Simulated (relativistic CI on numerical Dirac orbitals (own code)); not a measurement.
**Line list: Electric-dipole lines, Fl¹⁴⁺**

Computed by Dirac-Coulomb-Breit CI, separate exchange-only KLI orbitals for each configuration, QED by a radiative potential, unscaled Slater integrals (own radial code, finite nucleus).

Configurations in the expansion (outside the closed core [Xe] 4f14 5d10): 5f14 6s2 6p6, 5f14 6s2 6p5 6d, 5f14 6s2 6p5 6f, 5f14 6s 6p6 6d, 5f13 6s2 6p6 6d, 5f14 6s2 6p5 7s, 5f13 6s2 6p6 5g, 5f14 6s2 6p5 6g, 5f13 6s2 6p6 7s, 5f14 6s 6p6 6f, 5f14 6s2 6p5 7p, 5f14 6s2 6p5 5g, 5f13 6s2 6p6 7p, 5f13 6s2 6p6 6f, 5f14 6s 6p6 6g, 5f14 6s2 6p5 7d, 5f14 6s2 6p5 8s, 5f14 6p6 6d2, 5f14 6p5 6d3, 5f14 6p5 6d2 6f, 5f13 6p6 6d3, 5f14 6p5 6d2 7s, 5f13 6p6 5g 6d2. Double excitations out of closed p, d and f shells are left out; levels of such configurations are missing from the list, as are those of other unlisted configurations, and high levels can miss mixing partners. These lack a partner that the ground configuration has and come out too high: 5f14 6s2 6p5 6g, 5f13 6s2 6p6 7s, 5f14 6s2 6p5 7p, 5f14 6s2 6p5 5g, 5f13 6s2 6p6 7p.

```
λ vac (Å)                       Lower                        Upper   A (s⁻¹)  E lower (cm⁻¹)  E upper (cm⁻¹)
   54.438       5f14 6s2 6p6 1S_0 [1]  5f13 6s2 6p6 5g 1P°_1 [167]  1.57e+13               0         1836961
   57.499       5f14 6s2 6p6 1S_0 [1]  5f14 6s2 6p5 7d 3D°_1 [163]  2.74e+12               0         1739148
   99.609       5f14 6s2 6p6 1S_0 [1]   5f14 6s2 6p5 6d 3D°_1 [35]  8.08e+11               0         1003924
   110.89   5f14 6s2 6p5 6d 3F°_3 [4]     5f14 6s 6p6 6d 3D_2 [79]  4.83e+11          466900         1368664
   111.19   5f14 6s2 6p5 6d 3F°_4 [6]     5f14 6s 6p6 6d 3D_3 [86]  1.98e+11          510764         1410096
   168.92  5f13 6s2 6p6 6d 3H°_4 [21]   5f13 6s2 6p6 6f 3I_5 [110]  2.14e+11          877553         1469560
   169.48  5f13 6s2 6p6 6d 3H°_5 [13]    5f13 6s2 6p6 6f 3I_6 [85]  2.36e+11          820037         1410068
   170.34  5f13 6s2 6p6 6d 3G°_4 [15]    5f13 6s2 6p6 6f 3H_5 [94]  1.63e+11          831938         1418999
   170.43  5f13 6s2 6p6 6d 3G°_4 [15]    5f13 6s2 6p6 6f 3G_4 [93]  1.17e+11          831938         1418687
   170.79  5f13 6s2 6p6 6d 3G°_3 [26]   5f13 6s2 6p6 6f 3H_4 [120]  1.60e+11          894322         1479839
   171.22   5f14 6s2 6p5 6d 3P°_1 [3]    5f14 6s2 6p5 6f 3D_2 [41]  1.21e+11          456441         1040482
   171.99   5f14 6s2 6p5 6d 3D°_2 [5]    5f14 6s2 6p5 6f 3F_3 [45]  1.49e+11          471198         1052618
   172.96   5f14 6s2 6p5 6d 3F°_3 [4]    5f14 6s2 6p5 6f 3G_4 [42]  2.17e+11          466900         1045078
   183.37  5f14 6s2 6p5 6d 3P°_2 [36]   5f14 6s2 6p5 6f 3D_3 [157]  2.34e+11         1025062         1570405
   183.75  5f13 6s2 6p6 6d 3H°_6 [18]    5f13 6s2 6p6 6f 3I_7 [91]  2.14e+11          873772         1417977
   184.29  5f13 6s2 6p6 6d 3H°_5 [30]   5f13 6s2 6p6 6f 3I_6 [119]  2.12e+11          937039         1479669
   185.19  5f13 6s2 6p6 6d 3F°_4 [24]    5f13 6s2 6p6 6f 3G_5 [97]  1.28e+11          887755         1427728
   185.47  5f13 6s2 6p6 6d 3G°_4 [33]   5f13 6s2 6p6 6f 3H_5 [129]  1.73e+11          949125         1488297
   185.60   5f14 6s2 6p5 6d 3F°_4 [6]    5f14 6s2 6p5 6f 3G_5 [44]  2.06e+11          510764         1049561
   185.62   5f14 6s2 6p5 6d 1D°_2 [7]    5f14 6s2 6p5 6f 1F_3 [46]  1.54e+11          518826         1057573
   185.67  5f13 6s2 6p6 6d 3G°_5 [25]    5f13 6s2 6p6 6f 3H_6 [98]  1.68e+11          889633         1428233
   186.17  5f14 6s2 6p5 6d 3F°_3 [37]   5f14 6s2 6p5 6f 3G_4 [156]  1.99e+11         1029194         1566334
   189.03   5f14 6s2 6p5 6d 3D°_3 [8]    5f14 6s2 6p5 6f 3F_4 [48]  1.80e+11          535651         1064681
   190.30   5f14 6s2 6p5 6d 3F°_4 [6]    5f14 6s2 6p5 7p 3D_3 [39]  6.88e+10          510764         1036257
   202.85   5f14 6s2 6p5 6d 1P°_1 [9]    5f14 6s2 6p5 6f 1D_2 [49]  1.24e+11          577217         1070191
   219.79   5f14 6s2 6p5 6f 3G_5 [44]  5f14 6s2 6p5 6g 3H°_6 [136]  1.19e+11         1049561         1504536
   236.64  5f13 6s2 6p6 6d 3H°_5 [13]    5f13 6s2 6p6 7p 3G_4 [66]  5.05e+10          820037         1242615
   245.36   5f14 6s2 6p5 6d 3F°_3 [4]    5f14 6s2 6p5 7p 3D_2 [19]  5.19e+10          466900          874469
   270.66   5f14 6s2 6p5 7p 3D_2 [19]   5f14 6s2 6p5 7d 3F°_3 [67]  7.14e+10          874469         1243936
   321.27  5f14 6s2 6p5 7s 3P°_2 [10]    5f14 6s2 6p5 7p 3D_3 [39]  4.11e+10          724996         1036257
```

Terms are leading LS components. Brackets give the number of a level in order of energy, since labels repeat. The list gives strong lines, with weight on those to low levels, without lines whose two gauges differ by over a factor of 2.5, among the lowest 181 of 2170 levels, so that lines to higher ones, which can be the strongest, are missing. Levels whose partners in the same complex of configurations lie outside the list can be far off, and so can their lines. Rates are taken at the computed energies, electric ones in the length gauge.

At this charge energies of transitions that change n are usually good to better than 1 %, and those within a shell (Δn = 0) to a few per cent. Levels and lines within the n = 5 or 6 shells can be off by up to 10 % or somewhat more, and those that change n by about 2 %, since core polarisation is missing.

LS names give the leading component of a level, which can be under half, so a name can repeat, a term be missing and a line seem to break the LS rules.

The calculation behind this needed 4.4 s of wall time on one thread of Arm Neoverse V1. The host was shared with other jobs, which can slow a run.
